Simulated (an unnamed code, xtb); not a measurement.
## Relative energy of two isomers of C3H7Ag

Structure a is `C[CH](C)[Ag]`, a singlet and structure b is `CC[CH2][Ag]`, a singlet. Both are isolated molecules in the gas phase, relaxed with PBE0-D3(BJ)/def2-SVP; the shapes shown needn't be the lowest conformers.

a (Å):

| atom | x (Å) | y (Å) | z (Å) |
| --- | --- | --- | --- |
| C | -0.6667 | 0.9956 | 2.4927 |
| C | 0.1717 | 0.0766 | 1.6255 |
| C | -0.6402 | -1.0288 | 0.9785 |
| Ag | 1.2613 | 1.1797 | 0.1698 |
| H | -1.4531 | 1.5086 | 1.9167 |
| H | -0.0649 | 1.7659 | 2.9973 |
| H | -1.1817 | 0.4104 | 3.2823 |
| H | 0.9903 | -0.3586 | 2.2216 |
| H | -1.1550 | -1.6295 | 1.7564 |
| H | -1.4250 | -0.6343 | 0.3138 |
| H | -0.0193 | -1.7202 | 0.3899 |

b (Å):

```yaml
atoms:
  - { symbol: C, position_ang: [0.7383, 0.9984, -0.2397] }
  - { symbol: C, position_ang: [1.2563, 0.0867, 0.8707] }
  - { symbol: C, position_ang: [2.6215, -0.4952, 0.5460] }
  - { symbol: Ag, position_ang: [3.4182, -1.7682, 2.0192] }
  - { symbol: H, position_ang: [1.4244, 1.8433, -0.4125] }
  - { symbol: H, position_ang: [-0.2518, 1.4151, 0.0065] }
  - { symbol: H, position_ang: [0.6449, 0.4512, -1.1917] }
  - { symbol: H, position_ang: [1.2979, 0.6563, 1.8144] }
  - { symbol: H, position_ang: [0.5265, -0.7223, 1.0422] }
  - { symbol: H, position_ang: [3.3805, 0.2926, 0.4124] }
  - { symbol: H, position_ang: [2.5983, -1.1047, -0.3719] }
```

Quicker runs give these differences E(b) − E(a): GFN2-xTB −2.58 kcal/mol; HF/STO-3G −4.36 kcal/mol (at GFN2-xTB geometries); r2SCAN-D4/def2-SVP −1.07 kcal/mol (at GFN2-xTB geometries).

**Question.** Estimate E(b) − E(a) at the level CCSD(T)/def2-SVP + ΔMP2/def2-TZVPP.

**Answer.** Too close to call at this level: CCSD(T)/def2-SVP + ΔMP2/def2-TZVPP gives E(b) − E(a) = −0.82 kcal/mol.

The same difference at several levels:

```csv
level,geometry,E(b) − E(a) (kcal/mol),departure from the last row (kcal/mol),"job, with rough time for the two"
GFN2-xTB,GFN2-xTB,−2.58,−1.76,optimisation
HF/STO-3G,GFN2-xTB,−4.36,−3.53,"single point, 1.3 s"
r2SCAN-D4/def2-SVP,GFN2-xTB,−1.07,−0.25,"single point, 4.7 s"
PBE0-D3(BJ)/def2-SVP,PBE0-D3(BJ)/def2-SVP,−0.89,−0.07,"optimisation, 32 s"
HF/def2-SVP,PBE0-D3(BJ)/def2-SVP,−2.95,−2.13,part of the CCSD(T) run
MP2/def2-SVP,PBE0-D3(BJ)/def2-SVP,−0.52,+0.31,part of the CCSD(T) run
CCSD(T)/def2-SVP,PBE0-D3(BJ)/def2-SVP,−0.57,+0.25,single point
CCSD(T)/def2-SVP + ΔMP2/def2-TZVPP,PBE0-D3(BJ)/def2-SVP,−0.82,,"single point, 59 s"
```

As drawn, both hold the same kinds of bond in the same numbers. Structure a has 2 methyl groups, b 1.

The largest departure from CCSD(T)/def2-SVP + ΔMP2/def2-TZVPP is that of HF/STO-3G, 3.53 kcal/mol. The last row adds to CCSD(T) the change of the MP2 difference between the two basis sets, here −0.25 kcal/mol.

With harmonic frequencies from PBE0-D3(BJ)/def2-SVP (ideal gas, rigid rotor, one conformer each, 298.15 K, 1 atm): the zero-point term adds +0.18 kcal/mol; ΔH is −0.63 and ΔG −0.84 kcal/mol.

The T1 diagnostic of structures a and b is large, so the coupled-cluster value is less sure. The correlated steps freeze 3 core orbitals; the last core shell of Ag is correlated, in a basis made for valence electrons. Atoms past krypton carry core potentials in the def2 sets, other sets are all-electron and non-relativistic, and no spin–orbit term is included. Programs: unnamed code, xtb 6.7.1; the last row on 2 threads of Arm Neoverse V1 on a shared host.
